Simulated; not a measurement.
Computed order of ionisation of palladium. At each step one electron was removed from each of the four highest sub-shells of the ion before, moves of one valence electron (up to charge 6) and the configuration listed by NIST were tried, and the lowest configuration was kept. Calculated with a radial shooting solver on a logarithmic mesh with Libxc functionals: scalar-relativistic Kohn-Sham, PBE, spin-polarised, spherical densities, finite nucleus; Fermi nuclear charge, rms radius of each element as measured or else 0.836 A^(1/3) + 0.57 fm. Open shells are filled with parallel spins first.

species  lowest configuration found  NIST configuration  margin to the next tried (eV)  IE (eV)  NIST IE (eV)       kind
Pd                        [Kr] 4d10                same                          1.044    8.949         8.337       exp.
Pd+                        [Kr] 4d9                same                          3.488   20.252          19.4  semi-emp.
Pd2+                       [Kr] 4d8                same                          6.409   33.285        32.930  semi-emp.
Pd3+                       [Kr] 4d7                same                          9.637   47.636            46     theory
Pd4+                       [Kr] 4d6                same                         13.052   63.044            61     theory
Pd5+                       [Kr] 4d5                same                         22.137   84.657            84     theory
Pd6+                       [Kr] 4d4                same                         26.954   102.67           101     theory
Pd7+                       [Kr] 4d3                same                         49.603   121.47           120     theory
Pd8+                       [Kr] 4d2                same                         51.542   140.99           141     theory
Pd9+                       [Kr] 4d1                same                         53.616   161.13           160     theory
Pd10+                          [Kr]                same                         55.857   240.14         238.6  semi-emp.
Pd11+             [Ar] 3d10 4s2 4p5                same                         38.227   263.09           260     theory
Pd12+             [Ar] 3d10 4s2 4p4                same                         38.791   286.07           286     theory
Pd13+             [Ar] 3d10 4s2 4p3                same                         39.358   316.65           311     theory

Reference values: NIST Atomic Spectra Database (exp. = measured, semi-emp. = semi-empirical, theory = theoretical value adopted there). Open shells are spherical and high-spin; term and fine-structure splittings are not resolved.

Timing: 15 timed runs behind this took 0.22 to 5.3 s of wall time each (median 0.24 s), on one thread (processor not recorded).
